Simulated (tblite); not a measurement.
Species: C₇H₁₆P (charge +1).
SMILES with atom numbers: `[CH3:1][C@@H:2]1[CH2:3][P@H+:4]1[C:5]([CH3:6])([CH3:7])[CH3:8]` (hydrogens: H9, H10, H11 on C1; H12 on C2; H13, H14 on C3; H15 on P4; H16, H17, H18 on C6; H19, H20, H21 on C7; H22, H23, H24 on C8)

Computed with GFN2-xTB (tblite): harmonic, unscaled wavenumbers at the GFN2-xTB geometry, gas phase. This tight-binding method is rough: wavenumbers can miss measured ones by several per cent, in bad cases by 10 to 20. Modes of hydrogen on phosphorus can be 10 to 20 % off.

Harmonic wavenumbers (cm⁻¹): 27.3, 68.9, 116.6, 187.3, 193.5, 225.7, 233.4, 237.7, 257.5, 259.7, 341.7, 345.3, 378.4, 387.1, 534.7, 547.3, 700.9, 731.9, 768.4, 820.2, 826.7, 899.5, 946.4, 951.0, 954.1, 959.7, 985.0, 1011.5, 1014.4, 1017.7, 1067.1, 1120.5, 1147.3, 1156.4, 1225.1, 1230.4, 1274.9, 1373.9, 1403.8, 1404.9, 1408.0, 1423.9, 1460.4, 1460.8, 1462.3, 1463.5, 1467.3, 1479.9, 1481.3, 1483.4, 2388.5, 3003.9, 3015.3, 3020.3, 3023.5, 3024.4, 3025.5, 3026.7, 3028.6, 3031.3, 3039.6, 3043.6, 3045.7, 3048.7, 3049.8, 3058.6.

A = 3029, B = 1012, C = 970.5 MHz; mass 131.099 u (most abundant isotopes); point group C1, symmetry number 1.

**Question.** Zero-point energy?

**Answer.** ½Σν̃ = 45899 cm⁻¹ = 549.08 kJ/mol.

**Question.** Give the ideal-gas entropy at 298.15 K and 1 bar in the rigid-rotor, harmonic-oscillator model (classical rotation).

**Answer.** Translation 169.67, rotation 121.63, vibration 146.37: S = 437.7 J/(mol K).

**Question.** And Cp and H(298.15 K) − H(0)?

**Answer.** Cp = 188.03 J/(mol K), of which vibrations give 154.77 (their classical limit is 66 R = 548.8); H(298.15 K) − H(0) = 33.11 kJ/mol without the zero-point energy, 23.20 from vibrations.

**Question.** Which modes carry the vibrational entropy at 298.15 K?

**Answer.** 27.3 cm⁻¹: 25.17; 68.9 cm⁻¹: 17.51; 116.6 cm⁻¹: 13.20; 187.3 cm⁻¹: 9.43; 193.5 cm⁻¹: 9.18; 225.7 cm⁻¹: 8.00 J/(mol K); the other 60 give 63.87 together.

**Question.** Blend soft modes into free rotors: weight 1/[1 + (100 cm⁻¹/ν̃)⁴] for the oscillator and the rest for a rotor with moment μB/(μ + B), μ = h/(8π²ν), B = 10⁻⁴⁴ kg m². What vibrational entropy results?

**Answer.** 134.79 J/(mol K) in place of 146.37, which changes −T·S at 298.15 K by +3.45 kJ/mol.

**Question.** What must be added to the electronic energy to get the Gibbs energy at 298.15 K and 1 bar?

**Answer.** ZPE + [H(298.15 K) − H(0)] − T·S = 549.08 + 33.11 − 130.49 = 451.70 kJ/mol.

**Question.** How do the functions run with temperature in this model?

**Answer.** 
```csv
T (K),S (J/(mol K)),Cp (J/(mol K)),H − H(0) (kJ/mol),G − H(0) (kJ/mol),ln q(vib)
50,248.4,54.9,2.15,-10.27,0.81
100,296.1,86.9,5.69,-23.92,2.11
373.15,484.0,226.1,48.65,-131.95,10.60
500,558.4,283.4,81.08,-198.12,14.55
750,690.1,366.2,162.99,-354.59,22.14
1000,803.6,422.3,261.98,-541.65,29.27
```

q(vib) and H(0) count from the zero-point level.

Hindered rotation and anharmonicity are outside this model. The structure is chiral; the term R ln 2 for an equal mix with its mirror image is left out.

Conformer computed: `[CH3:1][C@@H:2]1[CH2:3][P@H+:4]1[C:5]([CH3:6])([CH3:7])[CH3:8]`: C3–P4–C5–C6 167°.
